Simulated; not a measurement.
Results of a calculation; reference values are marked as such.
Exchange energies: the exact (Fock) value of the Kohn-Sham orbitals and density-functional approximations, as 100 (|E| - |E exact|)/|E exact|, negative where the magnitude is too small. Species: Cs4+ [Kr] 4d10 5s2 5p3; Cu+ [Ar] 3d10; Zn2+ [Ar] 3d10; Hs2+ [Rn] 5f14 6d5 7s1; Zn [Ar] 3d10 4s2. Level of theory: non-relativistic Kohn-Sham, PBE, spin-polarised, spherical densities, point nucleus (a radial shooting solver on a logarithmic mesh with Libxc functionals). Every spin shell is full or empty, so the densities are truly spherical. Functionals are evaluated on that one density, not self-consistently.

| functional | Cs4+ | Cu+ | Zn2+ | Hs2+ | Zn |
|---|---|---|---|---|---|
| exact (hartree) | -182.902 | -65.4632 | -69.1549 | -561.004 | -69.4351 |
| LDA | -4.70 | -5.71 | -5.77 | -3.33 | -5.62 |
| revPBE | -0.30 | +0.20 | +0.05 | -0.28 | +0.18 |
| PW91 | -0.01 | +0.41 | +0.25 | +0.02 | +0.41 |
| EV93 | -0.34 | +0.64 | +0.46 | -0.59 | +0.57 |
| TPSS | -0.33 | +0.39 | +0.23 | -0.51 | +0.35 |
| MS2 | -0.61 | 0.00 | -0.16 | -0.70 | -0.03 |
| TASK | -2.19 | -2.45 | -2.46 | -1.61 | -2.42 |
| MVS | +0.06 | +0.26 | +0.18 | +0.02 | +0.25 |

Time and hardware: 5 timed runs behind this took 0.16 to 0.35 s of wall time each (median 0.18 s), on one thread (processor not recorded).
